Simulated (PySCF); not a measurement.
C$_{2}$H$_{5}$N, charge -1, doublet, at the geometry optimised at the base level (a state made from the parent by changing its charge; the spin is typed, not shown lowest) (in this run its highest filled SCF level lies above zero, so its values depend strongly on the basis, on diffuse functions most of all). Base run: PySCF with HF/STO-3G, frequencies.

PySCF was given this input:
```python
from pyscf import gto, scf
from pyscf.hessian import thermo

mol = gto.Mole()
mol.atom = '''
    C     1.090057   -0.383068    0.004739
    N    -0.085690    0.395694    0.508179
    C    -1.145389    0.247320   -0.395321
    H     1.588104    0.070839   -0.863084
    H     1.859360   -0.453452    0.782142
    H     0.866228   -1.415573   -0.295740
    H    -1.285134   -0.732036   -0.871623
    H    -2.096738    0.574855    0.034539
'''
mol.basis = 'sto-3g'
mol.charge = -1
mol.spin = 1
mol.verbose = 3
mol.build()

mf = scf.UHF(mol)
mf.kernel()
hess = mf.Hessian().kernel()
freq = thermo.harmonic_analysis(mf.mol, hess)
print('frequencies / cm-1', freq['freq_wavenumber'].round(1))
th = thermo.thermo(mf, freq['freq_au'], 298.15, 101325)
thermo.dump_thermo(mf.mol, th)
```

Variants of this job, named by their change:

```tsv
change	lowest frequency (cm⁻¹, imaginary negative)	highest frequency (cm⁻¹)	ZPE (kcal/mol)	G - E (kcal/mol)	S (cal/mol/K)	symmetry number
base	167	3603	47.80	31.66	64.6	1
temperature (K) = 200	167	3603	47.80	37.76	59.6	1
basis, same geometry = cc-pVDZ	-212	3153	41.38	25.50	63.0	1
rotations projected out = off	-1	3603	47.80	31.66	64.6	1
temperature (K) = 100	167	3603	47.80	43.39	52.5	1
isotope = D at atom 4	150	3599	45.50	-	-	-
geometry = the start, not optimised at this level	391	3503	47.92	32.10	62.8	1
pressure (Pa) = 1000	167	3603	47.80	28.92	73.8	1
geometry = optimised, then displaced by roughly 0.05 Å per coordinate	-893	4210	45.34	29.37	63.1	1
```

Harmonic values, unscaled, for an ideal gas; the base geometry was optimised at the base level, and rows that don't name a geometry use it. The cc-pVDZ, start and displaced rows are not at stationary points of their level, so their values are not those of a minimum. Imaginary modes are left out of ZPE, G and S, so rows that have one sum over fewer modes.

Open shells are given as the SCF converged; they aren't shown to be the lowest states, and a large step between rows can be another state.
